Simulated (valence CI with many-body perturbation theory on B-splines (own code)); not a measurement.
Values are calculated unless marked as measured or tabulated.
# Ladder of approximations for Mc LXXXIV

Method: configuration interaction combined with many-body perturbation theory (CI+MBPT): four valence electrons over a frozen Dirac-Fock core [Ar] 3d10, radial functions for each j: 11 s, 11 p, 9 d, 7 f, 5 g, 2 h, 1 i, with the one-electron correlation potential Σ1, the two-electron term Σ2, the three-electron term Σ3, Breit, model QED; selected CI, second order for the rest (own B-spline code, finite nucleus).

No measured spectrum was set against this ion. As an estimate, large intervals hold to a few tenths of a per cent, small ones and those within an open d or f shell to about a per cent. The start configuration was taken from a lighter ion of the sequence.

Each rung adds one term. CI alone is the Dirac-Coulomb CI over the frozen core; QED comes last and gives the full result, which names the levels. Energies are above (4s^2 4p1/2^2) J=0 on the same rung, in Ry.

Levels are named by their leading jj configuration (3d3/2^4 stands for four electrons in 3d with j = 3/2), which in mixed levels can hold well under half, so a name can repeat and another be missing. Letters in brackets count levels of one name in rising energy.

| Level | CI alone | + Σ1 | + Σ2 | + Σ3 | + Breit | Full |
| --- | --- | --- | --- | --- | --- | --- |
| (4s^2 4p1/2 4p3/2) J=1 | 82.69 | 82.77 | 82.82 | 82.82 | 81.92 | 81.91 |
| (4s^2 4p1/2 4p3/2) J=2 | 83.22 | 83.30 | 83.35 | 83.35 | 82.42 | 82.42 |
| (4s 4p1/2^2 4p3/2) J=2 | 98.67 | 98.71 | 98.76 | 98.77 | 98.38 | 97.91 |
| (4s 4p1/2^2 4p3/2) J=1 | 100.55 | 100.60 | 100.59 | 100.60 | 100.19 | 99.74 |
| (4s^2 4p1/2 4d3/2) J=2 | 105.49 | 105.53 | 105.57 | 105.57 | 104.63 | 104.46 |
| (4s^2 4p1/2 4d3/2) J=1 | 108.26 | 108.30 | 108.23 | 108.23 | 107.32 | 107.13 |
| (4s^2 4p1/2 4d5/2) J=2 | 121.35 | 121.41 | 121.39 | 121.39 | 120.27 | 120.12 |
| (4s^2 4p1/2 4d5/2) J=3 | 121.57 | 121.63 | 121.62 | 121.62 | 120.47 | 120.32 |
| (4s 4p1/2^2 4d3/2) J=1 | 121.60 | 121.61 | 121.63 | 121.64 | 121.27 | 120.63 |
| (4s 4p1/2^2 4d3/2) J=2 | 122.22 | 122.23 | 122.25 | 122.25 | 121.86 | 121.22 |
| (4s 4p1/2^2 4d5/2) J=3 | 137.16 | 137.19 | 137.17 | 137.18 | 136.57 | 135.95 |
| (4s 4p1/2^2 4d5/2) J=2 | 138.25 | 138.28 | 138.25 | 138.25 | 137.66 | 137.05 |
| (4s^2 4p1/2 4f5/2) J=3 | 145.00 | 145.05 | 145.03 | 145.02 | 143.78 | 143.60 |
| (4s^2 4p1/2 4f5/2) J=2 | 145.95 | 146.00 | 145.98 | 145.97 | 144.76 | 144.57 |
| (4s^2 4p1/2 4f7/2) J=3 | 150.29 | 150.36 | 150.34 | 150.33 | 148.99 | 148.82 |
| (4s^2 4p1/2 4f7/2) J=4 | 150.40 | 150.47 | 150.46 | 150.45 | 149.06 | 148.89 |
| (4s 4p1/2^2 4f5/2) J=2 | 161.16 | 161.19 | 161.15 | 161.15 | 160.48 | 159.82 |
| (4s 4p1/2^2 4f5/2) J=3 | 161.44 | 161.47 | 161.44 | 161.43 | 160.74 | 160.08 |
| (4s 4p1/2^2 4f7/2) J=4 | 166.24 | 166.28 | 166.25 | 166.25 | 165.41 | 164.77 |
| (4s^2 4p3/2^2) J=2 | 166.41 | 166.56 | 166.66 | 166.66 | 164.86 | 164.85 |
| (4s 4p1/2^2 4f7/2) J=3 | 166.78 | 166.83 | 166.80 | 166.79 | 165.98 | 165.34 |
| (4s^2 4p3/2^2) J=0 | 167.62 | 167.77 | 167.86 | 167.86 | 166.08 | 166.07 |
| (4s 4p1/2 4p3/2^2) J=2 [a] | 180.52 | 180.64 | 180.77 | 180.78 | 179.49 | 179.02 |
| (4s 4p1/2 4p3/2^2) J=3 | 181.91 | 182.03 | 182.13 | 182.14 | 180.81 | 180.34 |
| (4s 4p1/2 4p3/2^2) J=0 | 182.49 | 182.61 | 182.71 | 182.72 | 181.44 | 180.98 |
| (4s 4p1/2 4p3/2^2) J=1 [a] | 183.77 | 183.89 | 183.94 | 183.94 | 182.64 | 182.17 |
| (4s 4p1/2 4p3/2^2) J=2 [b] | 183.84 | 183.96 | 184.00 | 184.00 | 182.67 | 182.22 |
| (4s 4p1/2 4p3/2^2) J=1 [b] | 184.06 | 184.18 | 184.21 | 184.21 | 182.92 | 182.45 |
| (4s^2 4p3/2 4d3/2) J=2 | 190.51 | 190.62 | 190.62 | 190.63 | 188.83 | 188.62 |
| (4s^2 4p3/2 4d3/2) J=3 | 190.69 | 190.81 | 190.83 | 190.83 | 188.99 | 188.80 |
| (4s^2 4p3/2 4d3/2) J=0 | 190.76 | 190.87 | 190.88 | 190.89 | 189.10 | 188.91 |

Problem. How does the ionisation energy move along the ladder, and which term matters most?

Solution. CI alone 8323.7, + Σ1 8326.6, + Σ2 8327.8, + Σ3 8327.6, + Breit 8307.3, + QED 8305.2 eV. The largest step is Breit, -20.3 eV.

Cost: the run behind this took 6 min on one thread of Intel Xeon Platinum 8488C (Sapphire Rapids). The host was shared, so the time is rough.
